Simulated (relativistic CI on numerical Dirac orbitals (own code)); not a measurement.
**What each ingredient does to the levels of At⁷⁷⁺**

Base calculation: Dirac-Coulomb-Breit CI, orbitals from a KLI potential per configuration, a model potential for QED, unscaled Slater integrals.

Configurations in the expansion (outside the closed core 1s2): 2s²2p⁴, 2s2p⁵, 2p⁶, 2s²2p³3s, 2p⁵3s, 2s²2p³3p, 2p⁵3p, 2s²2p³3d, 2p⁵3d, 2s2p⁴3s, 2s2p⁴3p, 2s2p⁴3d, 2s²2p³4s, 2s²2p³4p, 2s²2p³4d, 2s²2p³4f, 2s²2p²3s², 2s²2p²3s3p, 2s²2p³5s, 2s²2p²3s3d, 2s2p⁴4s, 2s²2p³5p, 2s²2p²3p², 2s²2p³5d, 2s²2p³5f, 2s²2p³5g, 2s2p⁴4p, 2s²2p²3p3d, 2s2p⁴4d, 2s2p⁴4f, 2s2p³3s², 2s²2p²3d², 2s2p³3s3p, 2s2p³3s3d, 2s2p³3p², 2s2p³3p3d. Levels of other configurations are missing.

Variants: (1) P86 correlation estimate; (2) QED terms removed; (3) one mean potential for all configurations. Shifts of the energy above 2s²2p⁴ ³P2, in eV, for the lowest level and the first level of each name with at least 55 % of one term (blank where a level changes its place among those of its configuration and J or its character, or is not in the variant):

```tsv
Level	Base	Δ(1)	Δ(2)	Δ(3)
2s²2p⁴ ³P2	0.0	0.0	0.0	0.0
2s²2p⁴ ¹S0	75.6	0.0	0.0	0.0
2s²2p⁴ ³P1	2686.4	0.0	-1.3	+0.1
2s²2p⁴ ¹D2	2704.8	0.0	-1.3	+0.1
2s2p⁵ ³P°2	3198.1	0.0	+27.9	+0.4
2s2p⁵ ¹P°1	3302.2	0.0	+27.9	+0.4
2s²2p⁴ ³P0	5429.5	0.0	-2.4	+0.2
2s2p⁵ ³P°0	5901.1	0.0	+26.6	+0.4
2s2p⁵ ³P°1	5943.1	0.0	+26.6	+0.4
2p⁶ ¹S0	6545.6	0.0	+55.6	+0.8
2s²2p³3p ³P0	12399.8	+1.3	+4.1	-1.2
2s²2p³3d ³P°0	12494.0	+1.1	+5.9	-1.8
2s²2p³3s ³S°1	14090.7	+1.3	-5.1	-0.8
2s²2p³3s ³D°3	14099.9	+1.3	-5.1	-0.6
```

At this charge energies of transitions that change n are usually good to better than 1 %, and those within a shell (Δn = 0) to a few per cent.

Ionisation energy from the two ground configurations alone: base 22025.1 eV; QED terms removed 22030.9 eV. The NIST ASD value (theoretical) is 22030 eV.

LS names give the leading component of a level, which can be under half, so a name can repeat, a term be missing and a line seem to break the LS rules.

Cost: 4 timed runs behind this took 1.5 to 4.8 s of wall time each, on one thread (processor not recorded).
